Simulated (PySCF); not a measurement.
Species: C4H7BN2O2Se.
Bonds: C1–O2, O2–B3, B3–O4, O4–C5, B3–C6, C6–C7 (aromatic), C7–N8 (aromatic), N8–Se9 (aromatic), Se9–N10 (aromatic), C6–N10 (aromatic). Hydrogens: H11, H12, H13 on C1; H14, H15, H16 on C5; H17 on C7.

The calculation used PBE0-D3(BJ)/def2-SVP geometry optimisation, gas phase in PySCF 2.14.0.

Give the optimised bond lengths and angles.

```tsv
bond	length (Å)	order
C1–O2, O4–C5	1.406	single
O2–B3, B3–O4	1.354	single
B3–C6	1.580	single
C6–C7	1.451	aromatic
C7–N8	1.302	aromatic
N8–Se9	1.798	aromatic
Se9–N10	1.796	aromatic
C6–N10	1.315	aromatic
C1–H11 and 5 like bonds	1.100	single
C7–H17	1.095	single
```

Bonds in one row agree within 0.01 Å and their mean is given. Orders are formal, as drawn. A selection of angles:
```tsv
angle	degrees
O2–C1–H11	110.8
O2–C1–H12	108.3
H11–C1–H12	108.5
H12–C1–H13	109.4
C1–O2–B3	121.7
O2–B3–O4	119.2
O2–B3–C6	114.9
O4–B3–C6	125.9
B3–O4–C5	126.2
B3–C6–C7	122.7
B3–C6–N10	122.6
C7–C6–N10	114.7
C6–C7–N8	117.5
C6–C7–H17	122.6
N8–C7–H17	119.9
C7–N8–Se9	106.9
N8–Se9–N10	92.8
C6–N10–Se9	108.1
```

Dihedral angles: C1–O2–B3–O4 0° (synperiplanar); O2–B3–O4–C5 -179° (antiperiplanar); O2–B3–C6–C7 -1° (synperiplanar). The mirror-image conformer, all signs reversed, is as good.

B3 (three-coordinate boron) is planar (angles 125.9°, 119.2° and 114.9°, sum 360.0°, 0.00 Å off the plane of its three neighbours). The 10 heavy atoms lie in one plane (0.006 Å rms). The 5-membered ring C6–C7–N8–Se9–N10 has internal angles of 92.8° to 117.5° (sum 540°, against 540° for a flat polygon); it is planar, 0.00 Å rms from its mean plane, widest ring torsion 0°. N10 (pyridine-type nitrogen) is bent (angle 108.1°). Of the pairs four or more bonds apart, C5···N10 is among the closest relative to their van der Waals radii: 2.96 Å, 91 % of the sum of Bondi's values.

No PBE0-D3(BJ)/def2-SVP frequencies stand behind this structure, so it isn't proved a minimum. One conformer, not necessarily the lowest.

Timing: the PBE0-D3(BJ)/def2-SVP geometry optimisation behind this (17 atoms in its input) needed 5.4 min on one thread (processor not recorded).
